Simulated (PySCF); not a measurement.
# A series of derivatives of CCC(F)[SiH2]F

Parent skeleton `[CH3:1][CH2:2][CH:3]([F:4])[SiH2:5][F:6]`; one hydrogen on atom 3 is replaced by X. Hydrogens on one atom are averaged.

A single conformation, rapidly exchanging positions averaged, no relativistic terms, no solvent model. σ from GIAO-PBE0/pcSseg-1; structure optimised with GFN2-xTB; PySCF.

δ = σ(ref) − σ, references computed at the same level: ¹³C (σ = 186.93 ppm) and ²⁹Si (σ = 349.16 ppm) and ¹H (σ = 31.72 ppm) vs TMS; ¹⁹F (σ = 170.95 ppm) against CFCl3.

Known members:
```
      X    C1    C2    C3      F4  Si5      F6  H(C1)  H(C2)  H(Si5)
CH2SiH3  10.7  41.3  98.8  -193.0  0.8  -221.6   1.03   1.97    5.09
     CN  11.5  33.6  89.0  -208.0  3.3  -230.0   1.22   2.45    5.25
```

Four more derivatives gave (δ, ppm):
```csv
compound,C1,C2,C3,F4,Si5,F6,H(C1),H(C2),H(Si5)
1,10.3,38.0,99.9,-209.0,3.3,-225.4,1.01,1.94,5.10
2,9.7,31.7,101.3,-228.9,6.9,-231.0,1.09,2.24,5.16
3,11.3,32.0,105.3,-191.1,1.5,-218.4,1.38,2.45,5.37
4,7.3,33.7,100.1,-229.1,-1.4,-233.4,1.07,1.88,5.18
```

Question: Their substituents are CCl3, CH2Cl, COOCH3, nPr. Which is which?

Answer: 1: X = nPr (CCC[C@@](F)(CC)[SiH2]F); 2: X = COOCH3 (CC[C@](F)([SiH2]F)C(=O)OC); 3: X = CCl3 (CC[C@@](F)([SiH2]F)C(Cl)(Cl)Cl); 4: X = CH2Cl (CC[C@](F)(CCl)[SiH2]F).

Unscaled 19F shifts against computed CFCl3 carry errors that often reach 10 to 50 ppm.

Time and hardware: 6 timed runs behind this (PBE0/pcSseg-1 NMR shielding; inputs of 15 to 23 atoms) took 26 to 51 s of wall time each (median 47 s), on one thread of Arm Neoverse V1. The hosts were shared, so the times are rough.
